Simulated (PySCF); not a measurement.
Atoms are numbered as in `[CH3:1][CH2:2][C:3]1=[N:4][N:5]([SiH3:6])[CH2:7][CH2:8]1`. Each H is labelled by its parent atom.

Equivalent nuclei averaged, single conformer, no solvent model, non-relativistic Hamiltonian. Coordinates at the GFN2-xTB level; GIAO PBE0/pcSseg-1 shieldings; PySCF.

Predict the 2D correlation tables (HSQC, COSY, HMBC).

Answers



HSQC (one-bond C–H):
| δH | δC |
| --- | --- |
| 3.57 (H(C7)) | 50.1 (C7) |
| 2.82 (H(C8)) | 36.3 (C8) |
| 2.38 (H(C2)) | 27.9 (C2) |
| 1.09 (H(C1)) | 15.4 (C1) |

COSY cross peaks (H two or three bonds apart, from the bond graph; peaks can be absent where the dihedral angle is near 90°):
| δH | δH |
| --- | --- |
| 3.57 (H(C7)) | 2.82 (H(C8)) |
| 2.38 (H(C2)) | 1.09 (H(C1)) |

HMBC (two and three bonds, from the bond graph):
| δH | δC |
| --- | --- |
| 4.84 (H(Si6)) | 50.1 (C7) |
| 3.57 (H(C7)) | 151.3 (C3), 36.3 (C8) |
| 2.82 (H(C8)) | 151.3 (C3), 50.1 (C7), 27.9 (C2) |
| 2.38 (H(C2)) | 151.3 (C3), 36.3 (C8), 15.4 (C1) |
| 1.09 (H(C1)) | 151.3 (C3), 27.9 (C2) |

Chemical shifts δ = σref − σ; $^{1}$H (31.72 ppm), $^{13}$C (186.93 ppm) vs TMS, all at this level.

Short H···H contacts in this conformer between protons four or more bonds apart (candidates for NOE cross peaks, intensity ∝ r⁻⁶): H(C1)···H(C8) 2.51 Å, H(C2)···H(C8) 2.77 Å.

Shifts are as computed. Against solution values, carbons near 30 ppm lie about +3 ppm off and those near 130 ppm about +5 ppm. Of 1211 compounds with measured shifts, 218 miss one by over three times the rms of a fit or turn the order of signals round; such compounds aren't used in these exercises.

Cost: the PBE0/pcSseg-1 NMR shielding run behind this (20 atoms in its input) took 1.7 min of wall time on one thread (processor not recorded).
